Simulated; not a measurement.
A set of 12 reactions (redistribution), with CCSD(T)/CBS values in kJ/mol:

```
                                                                         reaction     ΔE
      `CO[SiH](O)O[SiH3]` + `FB([SiH3])Br` → `O[SiH]([SiH3])O[SiH3]` + `COB(F)Br`  -22.1
                          `FB(F)S` + `CN[Si](F)(F)F` → `CNB(F)S` + `F[Si](F)(F)F`  -50.0
                              `C=C(F)[SiH2]Cl` + `PBS` → `P[SiH2]Cl` + `C=C(F)BS`  -28.6
          `N[Si](O)(F)Cl` + `B[S][AlH][NH2]` → `BS[Si](N)(O)F` + `[NH2][AlH][Cl]`  -16.1
`[AlH2][SiH2][SiH2]Cl` + `[SiH3][SiH3]` → `[AlH2][SiH2][SiH3]` + `[SiH3][SiH2]Cl`   24.4
   `C=N[CH](F)[GeH3]` + `C[SiH](F)[SiH2]N` → `C[SiH](F)[GeH3]` + `C=NC(F)[SiH2]N`  -57.8
                                    `FB(F)S` + `CBC(C)Cl` → `CC(Cl)B(F)F` + `CBS`  -26.5
                          `COBC=O` + `[SiH3][Te]CCl` → `COBCCl` + `O=C[Te][SiH3]`  -51.2
      `[NH2][Cd][SH]` + `CC(C)[O][Sn][SH]` → `CC(C)[O][Cd][NH2]` + `[SH][Sn][SH]`   52.9
           `C#C[SiH3]` + `N[CH2][GeH]([OH])[F]` → `C#C[SiH2]CN` + `[OH][GeH2][F]`   -0.7
`[AlH2][SiH2][SiH2]Cl` + `C[B](F)[AlH2]` → `CB(F)[SiH2][AlH2]` + `[AlH2][SiH2]Cl`    5.5
              `OB[SiH2][SiH2]F` + `C[SiH](F)S` → `C[SiH2]BO` + `F[SiH2][SiH](F)S`   32.7
```

Calculated with an electronic-structure code (gas phase, PBE0-D4/def2-TZVP geometries, no zero-point term in ΔE). CCSD(T)/CBS is the MP2 limit (def2-TZVPP, def2-QZVPP) plus CCSD(T) − MP2 in def2-TZVPP, frozen cores. This one scheme is used for every species. Functionals use def2-TZVPP. B3LYP here is the variant with VWN-RPA as its local correlation; programs differ in this. def2 core potentials past Kr. For Br, Cd, Ge, Sn, Te outer-core shells are correlated without core-valence functions, which leaves a few kJ/mol of doubt a bond. Scalar relativity is left out up to krypton. One conformer a species, not always the lowest. Close contacts that the SMILES don't draw, and that count in the energies: Cl···Al 2.53 Å in `[AlH2][SiH2][SiH2]Cl`; Cl···B 2.30 Å in `CBC(C)Cl`.

**Question.** Give the mean, mean absolute and largest difference (level minus CCSD(T)/CBS, kJ/mol) for: PBE-D4, r2SCAN-D4, PBE0-D4, B3LYP-D4, ωB97M-V, B2PLYP, MP2/def2-TZVPP, SCS-MP2/def2-TZVPP, CCSD/def2-TZVPP, CCSD(T)/def2-TZVPP, HF/def2-QZVPP, MP2/def2-QZVPP, SCS-MP2/def2-QZVPP, CCSD/CBS(def2). (Best estimate.)

**Answer.** The program gave:
| level | mean | mean absolute | largest |
| --- | --- | --- | --- |
| PBE-D4 | -3.2 | 6.5 | -22.3 |
| r2SCAN-D4 | -3.6 | 5.7 | -24.0 |
| PBE0-D4 | -2.2 | 4.7 | -12.8 |
| B3LYP-D4 | -2.7 | 3.9 | -11.0 |
| ωB97M-V | 0.2 | 3.4 | 6.9 |
| B2PLYP | -2.7 | 3.2 | -8.8 |
| MP2/def2-TZVPP | -0.2 | 1.4 | -3.6 |
| SCS-MP2/def2-TZVPP | -0.4 | 1.7 | -4.4 |
| CCSD/def2-TZVPP | -0.7 | 2.1 | -5.3 |
| CCSD(T)/def2-TZVPP | -0.5 | 1.4 | -6.6 |
| HF/def2-QZVPP | -3.2 | 7.4 | -21.9 |
| MP2/def2-QZVPP | 0.0 | 1.4 | 2.9 |
| SCS-MP2/def2-QZVPP | -0.3 | 1.7 | 3.6 |
| CCSD/CBS(def2) | -0.2 | 1.7 | 4.7 |

The largest T1 diagnostic in the set is 0.016, for `O=C[Te][SiH3]` (customary mark 0.02).

CCSD(T)/CBS is a level of theory with its own doubt, and the functionals carry their triple-zeta basis error, so these figures describe this set and don't rank the functionals.

Wall-clock times of runs on species here (5 to 15 atoms): PBE-D4/def2-TZVPP single point (46 runs), 0.85 to 11 s each on 2 to 4 threads, plus one NVIDIA H100 GPU for 4 of the runs; CCSD(T)/def2-QZVPP single point (3 runs), 3.1 to 7 s each on one NVIDIA H100 GPU, with 2 threads; r2SCAN-D4/def2-TZVPP single point (46 runs), 1.5 to 14 s each on 2 to 4 threads, plus one NVIDIA H100 GPU for 4 of the runs; wB97M-V/def2-TZVPP single point (46 runs), 3 to 26 s each on 2 to 4 threads, plus one NVIDIA H100 GPU for 4 of the runs; PBE0-D4/def2-TZVP relaxation (46 runs), 4.9 s to 2.3 min each on 2 to 4 threads, plus one NVIDIA H100 GPU for 5 of the runs; PBE0-D4/def2-TZVP vibrational analysis (32 runs), 20 s to 3.6 min each on 2 to 4 threads, plus one NVIDIA H100 GPU for 2 of the runs. They ran on various AMD EPYC, Arm Neoverse and Intel Xeon processors (where recorded). Some hosts and some GPUs were shared with other jobs. The program was a development build.
